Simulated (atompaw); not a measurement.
# Logarithmic derivatives: vanadium (V), PAW (atompaw)

vanadium, PAW, made with atompaw 4.2.0.5 (PBE, scalar-relativistic). Core [Ne] 3s2, reference 3p6 3d4 4s1 4p0. Waves: 4s (bound): rc 2.65 bohr; 4s channel at 3.65 Ry: rc 2.65 bohr; 3p (bound): rc 1.35 bohr; 4p (bound, empty): rc 2.65 bohr; 3d (bound): rc 2.65 bohr; 3d channel at 1.8 Ry: rc 2.00 bohr. Local part: ultrasoft scheme with l = 3 at -0.5 Ry, radius 2.25 bohr. Core correction: smooth core density matched at 1.50 bohr. Augmentation charge: sinc compensation charge, radius 2.60 bohr; PAW radius 2.65 bohr; waves and projectors: custom polynom vanderbiltortho.

The phase is arctan(r·u′/u) with u = r·R(r), unwrapped; energies in Ry, scanned from -5 to 5 Ry. A pole is an energy at which the radial function vanishes at the test radius. The pseudo phase is shifted by a multiple of π to meet the all-electron one at the reference energy, and phase errors are pseudo minus all-electron; the curves can meet again beyond the range given. Levels narrower than the energy grid can be missing from the lists of poles. n/a: not evaluated, since a narrow level or a reset projector energy made the automatic matching unsafe.

```csv
channel,radius (bohr),reference energy (Ry),"poles, all-electron","poles, pseudo",unbroken range about the reference energy with phases within 0.05 rad,phase error 1 Ry above the reference energy (rad)
s,2.66,-0.28,2.05,2.05,n/a,n/a
p,2.66,-0.08,"-2.94, 2.97","-2.94, 2.76",below 3.9,-0.015
d,2.66,-0.18,"0.07, 4.43","0.08, 4.84",the whole range,+0.004
```

Note: ghost state, extra bound levels that the all-electron valence spectrum of the same l lacks: s at -129.5 eV. A true bound ghost makes a file unfit for plane-wave use.

Phases in the s channel:

| E (Ry) | all-electron | pseudo |
| --- | --- | --- |
| -5.00 | 1.339 | -1.752 |
| -4.76 | -1.725 | -1.757 |
| -4.52 | -1.751 | -1.763 |
| -4.28 | -1.763 | -1.769 |
| -4.04 | -1.772 | -1.776 |
| -3.80 | -1.781 | -1.784 |
| -3.56 | -1.791 | -1.793 |
| -3.32 | -1.801 | -1.803 |
| -3.08 | -1.813 | -1.815 |
| -2.84 | -1.827 | -1.828 |
| -2.60 | -1.842 | -1.844 |
| -2.36 | -1.861 | -1.862 |
| -2.12 | -1.884 | -1.885 |
| -1.88 | -1.912 | -1.913 |
| -1.64 | -1.948 | -1.948 |
| -1.40 | -1.995 | -1.996 |
| -1.16 | -2.062 | -2.062 |
| -0.92 | -2.160 | -2.160 |
| -0.68 | -2.317 | -2.318 |
| -0.44 | -2.593 | -2.593 |
| -0.20 | -3.070 | -3.070 |
| 0.04 | -3.653 | -3.653 |
| 0.28 | -4.065 | -4.066 |
| 0.52 | -4.298 | -4.299 |
| 0.76 | -4.436 | -4.436 |
| 1.00 | -4.524 | -4.525 |
| 1.24 | -4.587 | -4.587 |
| 1.48 | -4.633 | -4.634 |
| 1.72 | -4.671 | -4.671 |
| 1.96 | -4.702 | -4.702 |
| 2.20 | -4.729 | -4.729 |
| 2.44 | -4.753 | -4.753 |
| 2.68 | -4.776 | -4.776 |
| 2.92 | -4.799 | -4.799 |
| 3.16 | -4.822 | -4.822 |
| 3.40 | -4.846 | -4.846 |
| 3.64 | -4.873 | -4.873 |
| 3.88 | -4.903 | -4.903 |
| 4.12 | -4.940 | -4.940 |
| 4.36 | -4.986 | -4.986 |
| 4.60 | -5.047 | -5.048 |
| 4.84 | -5.134 | -5.136 |

Time and hardware: the atompaw run behind this took 5 s of wall time on one thread (processor not recorded).
